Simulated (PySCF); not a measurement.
Isomers of C5H14Si2, one GFN2-xTB conformer each. Single-point energies are computed at PBE0/pcSseg-1 (PySCF, gas phase, no added dispersion term), electronic only.

| SMILES | GFN2-xTB relative energy (kcal/mol) |
| --- | --- |
| C=C([SiH3])[Si](C)(C)C | 21.1 |
| C=C(C)[Si](C)(C)[SiH3] | 19.1 |
| C[SiH2][C@@H]1C[SiH2][C@@H]1C | 4.6 |
| CCC/C([SiH3])=C\[SiH3] | 0.0 |

Conformers: `[CH2:1]=[C:2]([CH3:3])[Si:4]([CH3:5])([CH3:6])[SiH3:7]` with C1–C2–Si4–C5 -141°; `[CH3:1][SiH2:2][C@@H:3]1[CH2:4][SiH2:5][C@@H:6]1[CH3:7]` with C1–Si2–C3–C4 -175°, Si2–C3–C4–Si5 -147°, C3–C4–Si5–C6 14°, C4–Si5–C6–C7 103°, Si2–C3–C6–Si5 143°; `[CH3:1][CH2:2][CH2:3]/[C:4]([SiH3:5])=[CH:6]\[SiH3:7]` with C1–C2–C3–C4 -64°, C2–C3–C4–Si5 -63°.

Q: What does PBE0/pcSseg-1 give for the same structures?

A: 
| SMILES | PBE0/pcSseg-1 E (Eh) | PBE0/pcSseg-1 (kcal/mol) | GFN2-xTB (kcal/mol) | point group |
| --- | --- | --- | --- | --- |
| C=C([SiH3])[Si](C)(C)C | -777.41121 | 0.0 | 21.1 | Cs |
| C=C(C)[Si](C)(C)[SiH3] | -777.40113 | 6.3 | 19.1 | C1 |
| C[SiH2][C@@H]1C[SiH2][C@@H]1C | -777.38656 | 15.5 | 4.6 | C1 |
| CCC/C([SiH3])=C\[SiH3] | -777.36624 | 28.2 | 0.0 | C1 |

GFN2-xTB puts CCC/C([SiH3])=C\[SiH3] lowest instead; measured from each level's own lowest isomer, the values differ by up to 28.2 kcal/mol (CCC/C([SiH3])=C\[SiH3]: 0.0 against 28.2). 

Q: Which frontier levels, dipoles and rotational constants go with these structures?

A: 
```json
{"SMILES": "C=C([SiH3])[Si](C)(C)C", "HOMO (eV, PBE0/pcSseg-1)": "-7.78", "LUMO (eV)": "-0.45", "dipole (D)": "0.75", "A, B, C (MHz)": "2146, 1173, 1019"}
{"SMILES": "C=C(C)[Si](C)(C)[SiH3]", "HOMO (eV, PBE0/pcSseg-1)": "-7.27", "LUMO (eV)": "-0.19", "dipole (D)": "0.92", "A, B, C (MHz)": "1776, 1210, 1131"}
{"SMILES": "C[SiH2][C@@H]1C[SiH2][C@@H]1C", "HOMO (eV, PBE0/pcSseg-1)": "-7.26", "LUMO (eV)": "0.23", "dipole (D)": "0.62", "A, B, C (MHz)": "3233, 1054, 905.1"}
{"SMILES": "CCC/C([SiH3])=C\\[SiH3]", "HOMO (eV, PBE0/pcSseg-1)": "-7.58", "LUMO (eV)": "-0.83", "dipole (D)": "0.66", "A, B, C (MHz)": "1835, 1193, 830.7"}
```

Q: As an exercise, what shares would exp(−E/RT) give at 2000 K from these electronic energies alone (no entropy, no degeneracies)?

A: RT = 3.974 kcal/mol: C=C([SiH3])[Si](C)(C)C 81.6 %, C=C(C)[Si](C)(C)[SiH3] 16.6 %, C[SiH2][C@@H]1C[SiH2][C@@H]1C 1.7 %, CCC/C([SiH3])=C\[SiH3] 0.1 %.

Cost: 4 timed runs behind this (PBE0/pcSseg-1 NMR shielding; inputs of 21 atoms) needed 57 to 71 s of wall time each, on one thread of Arm Neoverse N1. The hosts were shared with other jobs.
